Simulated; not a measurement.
Results of a calculation; reference values are marked as such.
Tl3+, 78 electrons, occupied as [Xe] 4f14 5d10.

Level of theory: scalar-relativistic Kohn-Sham, LDA (Slater exchange, Perdew-Wang correlation), spin-polarised, spherical densities, finite nucleus; Fermi nuclear charge, rms radius 5.4759 fm (a radial shooting solver on a logarithmic mesh with Libxc functionals).

Energy parts (eV):
part                       energy
total                  -550422.10
kinetic                 619385.40
electron-nucleus      -1370274.94
Hartree                 210440.40
exchange-correlation     -9972.97

Orbitals (lengths in bohr, moments of r in powers of bohr; r(90%) holds 90 % of the orbital's charge):
| orbital | occ. | eigenvalue (eV) | <r^2> | r(90%) | <r^4> |
|---|---|---|---|---|---|
| 1s | 2 | -85542.89 | 0.0003694 | 0.0299 | 3.767e-07 |
| 2s | 2 | -15257.84 | 0.005613 | 0.107 | 0.00005463 |
| 2p | 6 | -13138.13 | 0.004757 | 0.102 | 0.00004492 |
| 3s | 2 | -3664.182 | 0.03614 | 0.261 | 0.001966 |
| 3p | 6 | -3053.776 | 0.03731 | 0.268 | 0.002179 |
| 3d | 10 | -2418.702 | 0.03089 | 0.252 | 0.001672 |
| 4s | 2 | -839.9966 | 0.1734 | 0.562 | 0.04334 |
| 4p | 6 | -639.7403 | 0.1984 | 0.606 | 0.05812 |
| 4d | 10 | -404.5014 | 0.2235 | 0.655 | 0.07885 |
| 4f | 14 | -143.9976 | 0.2629 | 0.745 | 0.1372 |
| 5s | 2 | -160.7175 | 0.8606 | 1.25 | 1.069 |
| 5p | 6 | -105.7703 | 1.141 | 1.45 | 1.945 |
| 5d | 10 | -44.6032 | 2.084 | 2.03 | 7.275 |
| 6s | 0 | -35.4447 | 5.218 | 3.09 | 39.29 |
| 6p | 0 | -24.7396 | 7.826 | 3.80 | 89.14 |

The highest occupied level is 5d at -44.603 eV. The density falls to 0.001 e/bohr^3 at r = 3.20 bohr.

Run time: the calculation behind this took 0.24 s on one thread (processor not recorded).
